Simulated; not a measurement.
F₂HOSn (`[OH][Sn]([F])[F]`) radical. Charge 0, multiplicity 2. Sn: def2 effective core potential.

```xyz
5

O     1.100   -0.694   -0.453
Sn   -0.485    0.457   -0.400
F    -0.519    1.257    1.347
F    -1.969   -0.748   -0.436
H     1.872   -0.272   -0.059
```

(1) List the harmonic frequencies (cm⁻¹, unscaled) at PBE0-D4/def2-TZVP. (Estimate.)

(2) Is this a minimum?

(3) Give the ideal-gas thermochemistry at 298.15 K and 1 bar (rigid rotor, harmonic oscillator; point group C1, symmetry number 1).

(4) Rotational constants (cm⁻¹)?

Answers

(1) Computed: 107, 153, 184, 211, 595, 608, 620, 840, 3850.

(2) Yes, all 9 modes are real.

(3) Zero-point energy 42.9 kJ/mol; H(298) − E = 60.7 kJ/mol; entropy 337.3 J/(mol·K), of which translation 173.2, rotation 109.0, vibration 49.3, electronic 5.8; G(298) − E = -39.8 kJ/mol.

(4) 0.1561, 0.1521, 0.09599.

Wall-clock times of runs on this molecule (5 atoms): PBE0-D4/def2-TZVP relaxation, 26 s; PBE0-D4/def2-TZVP vibrational analysis, 57 s. They ran on 4 threads of Arm Neoverse V1. The hosts were shared with other jobs. The program was a development build.
